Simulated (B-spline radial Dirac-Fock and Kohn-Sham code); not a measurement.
Cm: non-radiative channels of the N1 vacancy

System: neutral curium, configuration [Rn] 5f5 6d3 7s2 (an excited configuration).

These are calculated numbers from a radial B-spline solver; the model is one-electron (LDA, Dirac) transition rates at Dirac-Fock energies. Kinetic energies are configuration averages from the vacuum level; the two-hole energies are estimated from single-hole states.

```tsv
transition	kinetic energy (eV)	width (meV)	share (%)
N1-N2O4	14.85	1290	8.6
N1-N2O5	26.13	2090	13.9
N1-N3O1	44.03	799	5.3
N1-N3O2	119.8	998	6.6
N1-N3O3	195.4	817	5.4
N1-N3O4	310.2	697	4.6
N1-N3O5	321.9	869	5.8
N1-N5O1	386.6	468	3.1
N1-N6O1	769.0	403	2.7
N1-N7O1	783.0	520	3.5
```

Coster-Kronig rates are the weakest part of this model and often come out 1.5 to 2.5 times too large. The listed channels hold 60 % of the non-radiative rate. Summed by principal shells, of 15.0 eV in all: NNO 77.7 %, NNP 10.8 %, NNN 7.5 %, NOO 2.8 %, NOP 0.6 %, NNQ 0.5 %.
